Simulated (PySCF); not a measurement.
I₃Si, charge +1, singlet, at a GFN2-xTB geometry (a state made from the parent by changing its charge) (all electrons, no relativity); HF/STO-3G (PySCF).

A correct input:

The PySCF input:
```python
from pyscf import gto, scf

mol = gto.M(
    atom='''
I 
Si 1 2.414627
I  2 2.414627 1 120.000000
I  2 2.414627 3 120.000000 1 -180.000000
''',
    basis='sto-3g',
    charge=1,
    verbose=3,
)

mf = scf.RHF(mol)
mf.kernel()
mf.analyze()
```

It converges to -20837.59047 Eh.

Edit:
```diff
 Si 1 2.414627
-I  2 2.414627 1 120.000000
+I  4 2.414627 1 120.000000
 I  2 2.414627 3 120.000000 1 -180.000000
```

Problem. What does the program do after this edit?

Solution. Row 3 of the Z-matrix refers to an atom that comes later. The run stops with an error: `IndexError: list index out of range`.

Edit:
```diff
 mf = scf.RHF(mol)
+mf.max_cycle = 3
 mf.kernel()
```

Problem. Predict the outcome of the edited job.

Solution. max_cycle is too small for the SCF. The run doesn't converge: `SCF not converged.`.

Edit:
```diff
     charge=1,
+    spin=2,
 )
-mf = scf.RHF(mol)
+mf = scf.UHF(mol)
 mf.kernel()
```

Problem. Predict the outcome of the edited job.

Solution. The spin was typed as 2, another state of the same parity. The run ends without an error, but with the wrong result: -20837.41547 Eh against -20837.59047 Eh for the correct input (109.8 kcal/mol). Signs: electrons (alpha, beta) 87, 85 in place of 86, 86; <S^2> 2.02 in place of 0.00.

Edit:
```diff
     charge=1,
+    max_memory=4,
 )
```

Problem. Predict the outcome of the edited job.

Solution. max_memory was typed in GB, but PySCF reads MB. The program accepts it and gives the same energy as the correct input, -20837.59047 Eh, so here the slip does no harm to the result, but the run is slower: roughly 17 s against 3 s (rough timings on shared cores).
